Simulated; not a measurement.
`[C]#C[SiH](C)F` radical. Total charge 0; spin multiplicity 2.

Cartesian coordinates in Å:
```
C 0.644 1.396 2.590
C 0.402 0.575 1.731
Si -0.016 -0.609 0.402
C -0.213 0.274 -1.208
F 1.182 -1.660 0.296
H -1.228 -1.354 0.809
H -0.446 -0.432 -2.009
H -1.028 1.000 -1.141
H 0.702 0.810 -1.470
```

(1) What are the harmonic wavenumbers in cm⁻¹ at PBE0-D4/def2-TZVP (finite differences of forces, unscaled)? (Estimate.)

(2) Is this a minimum?

(3) Give the ideal-gas thermochemistry at 298.15 K and 1 bar (rigid rotor, harmonic oscillator; point group C1, symmetry number 1).

## Answers

(1) The calculation gave: 111, 134, 159, 233, 295, 335, 607, 689, 736, 771, 843, 893, 927, 1281, 1441, 1443, 2161, 2252, 3054, 3141, 3147.

(2) Yes, all 21 modes are real.

(3) Zero-point energy 147.5 kJ/mol; H(298) − E = 167.8 kJ/mol; entropy 343.7 J/(mol·K), of which translation 164.6, rotation 110.6, vibration 62.8, electronic 5.8; G(298) − E = 65.3 kJ/mol.

Wall-clock times of runs on this molecule (9 atoms): PBE0-D4/def2-TZVP relaxation, 25 s; PBE0-D4/def2-TZVP vibrational analysis, 68 s. They ran on 4 threads of Intel Xeon Platinum 8581C. The hosts were shared, so the times are rough. The program was a development build.
